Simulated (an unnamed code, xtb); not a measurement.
**Isomers of C4H2N2Se in order of energy**

6 gas-phase structures of C4H2N2Se, from a drawn sample of its isomers (lower ones may exist). Each was relaxed with GFN2-xTB:

A. `N#Cc1cc[se]n1`, a singlet
B. `C#Cc1c[se]nn1`, a singlet
C. `N#Cc1cnc[se]1`, a singlet
D. `C#Cc1cn[se]n1`, a singlet
E. `N#Cc1ncc[se]1`, a singlet
F. `N#Cc1c[se]cn1`, a singlet

Make a reasoned guess at their ranking by r2SCAN-D4/def2-SVP single-point energy.

Calculated order at r2SCAN-D4/def2-SVP: C (0.0), F (1.6), E (1.8), A (7.6), D (43.6), B (54.9) kcal/mol. Less than 1 kcal/mol parts F and E, so the order within that pair means little.

Energies above the lowest of each column, in kcal/mol; the last columns are at B3LYP/def2-SVP geometries and were run for some of them only (a dash: not run or not comparable):

```csv
structure,GFN2-xTB,HF/STO-3G,r2SCAN-D4/def2-SVP,B3LYP/def2-SVP,CCSD(T)/def2-SVP + ΔMP2/def2-TZVPP
C,0.0,0.4,0.0,0.0,0.0
F,1.4,0.0,1.6,1.1,0.6
E,1.5,2.8,1.8,1.8,1.9
A,1.3,4.4,7.6,6.3,3.3
D,13.2,50.0,43.6,–,–
B,29.7,61.9,54.9,–,–
```

CCSD(T)/def2-SVP + ΔMP2/def2-TZVPP has C and F within 1 kcal/mol of each other at the bottom, and every level picks one of them. Frequencies (GFN2-xTB) were run for A, C, E, F alone. ΔMP2 is the change of the MP2 energy from the smaller to the larger basis.

Over these structures GFN2-xTB departs from r2SCAN-D4/def2-SVP by 11.6 kcal/mol on average once a common shift is removed. The r2SCAN-D4/def2-SVP energy: about 2.3 s on a shared host (unnamed code, xtb 6.7.1).

Hardware used for the timed runs behind this: 2 threads of Intel Xeon. The machines were shared, and the unnamed code was a development build.
